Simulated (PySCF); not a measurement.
Structure problem from calculated spectra and properties.

Elements present: C, Ga, H and N. Monoisotopic mass: 155.0225 u.

| Property | Result |
| --- | --- |
| Polarisability | 101.8 au [wB97X-D/def2-SVPD] |
| Triplet | lowest triplet excitation (Tamm–Dancoff): 5.35 eV [TDA wB97X-D/def2-SVPD] |
| 13C NMR | chemical shifts (computed TMS as zero) by class: 162.4 (1 C), 25.9 (1 C), -9.1 (3 C) ppm [GIAO B3LYP/pcSseg-1 (pcSseg-2 on Ga)] |
| Couplings | largest of the computed one-bond spin–spin couplings (means over like bonds): 13C–1H +137.8 (×3), 13C–1H +117.8 (×9), 15N–13C -17.4, 15N–13C -12.8 Hz [PBE/pcJ-1 (pcSseg-1 on Ga), spin–dipole term left out for some pairs] |
| UV, first state | lowest singlet excitation: 5.53 eV (224 nm, f = 0.001) [TDDFT wB97X-D/def2-SVPD] |
| Rotational structure | rotational constants A, B, C: 2.546, 0.897, 0.896 GHz [PBE0-D3(BJ)/def2-SVP] |
| UV, strongest line | among the 15 lowest singlet transitions: S4 at 5.75 eV (216 nm, f = 0.151) [TDDFT wB97X-D/def2-SVPD] |
| NMR, other nuclei | isotropic shieldings of nuclei other than C and H, by class: 79 (1 N), 1365 (1 Ga) ppm [GIAO B3LYP/pcSseg-1 (pcSseg-2 on Ga)] |
| 1H NMR | chemical shifts (computed TMS as zero) by class: 3.31 (3 H), -0.50 (9 H) ppm [GIAO B3LYP/pcSseg-1 (pcSseg-2 on Ga)] |

Electronic properties: PySCF, gas phase, density fitting. Levels stand in brackets. Geometry: PBE0-D3(BJ)/def2-SVP; no solvent, vibrations or thermal averaging. The calculation is non-relativistic and has no spin–orbit coupling, an omission that weighs most on gallium. Each NMR value is the plain mean over a class of atoms that symmetry, rotation or inversion makes alike.

Q: Which formula fits the mass and the elements?

A: C5H12GaN (calculated 155.0225). No other formula that holds each of these elements comes within 0.0003 u with a fitting electron parity and a possible valence count.

Q: What is the compound? Reason from the data.

A: 5 carbons fall into 3 classes; from least to most shielded: carbon bonded to Ga and N (162.4 ppm), carbon bonded to N and 3 H (25.9 ppm), carbon bonded to Ga and 3 H (-9.1 ppm, 3 C). Hydrogen classes from least to most shielded: 3 H on a carbon bonded to N and 3 H (3.31 ppm), 9 H on 3 like atoms (carbon bonded to Ga and 3 H) (-0.50 ppm). The other shieldings belong to: 79 ppm, nitrogen bonded to 2 C; 1365 ppm, gallium bonded to 4 C. The couplings run between: +137.8 Hz, carbon bonded to N and 3 H and its hydrogen (with 2 like pairs); +117.8 Hz, carbon bonded to Ga and 3 H and its hydrogen (with 8 like pairs); -17.4 Hz, nitrogen bonded to 2 C and carbon bonded to Ga and N; -12.8 Hz, nitrogen bonded to 2 C and carbon bonded to N and 3 H. By its constants the optimised geometry is a nearly prolate symmetric top. Structure: `C[N+]#[C-]->[Ga]([CH3])([CH3])[CH3]` (Ga(CNMe)Me3). Computed isomers that give other values at the same levels: `CC#[N]->[Ga]([CH3])([CH3])[CH3]` (13C chemical shifts (computed TMS as zero) by class: 121.0 (1 C), 0.6 (1 C), -6.7 (3 C) ppm). The assignments are read from this structure; whether some other isomer fits the data as well wasn't checked. NMR values of atoms bound to Ga lack the spin–orbit term that these neighbours bring.

Wall-clock times with 19 atoms in the input: B3LYP/pcSseg-1 Ga:pcSseg-2 NMR shielding (2 runs), 41 s to 1.9 min each; PBE/pcJ-1 Ga:pcSseg-1 indirect spin-spin coupling, 3.4 min; TDDFT wB97X-D/def2-SVPD, 4 min; PBE0-D3(BJ)/def2-SVP geometry optimisation, 5.3 min. They ran on one thread of Arm Neoverse V2 or Intel Xeon at 2.5 GHz. Each time covers all that its run computed. The hosts were shared, so the times are rough.
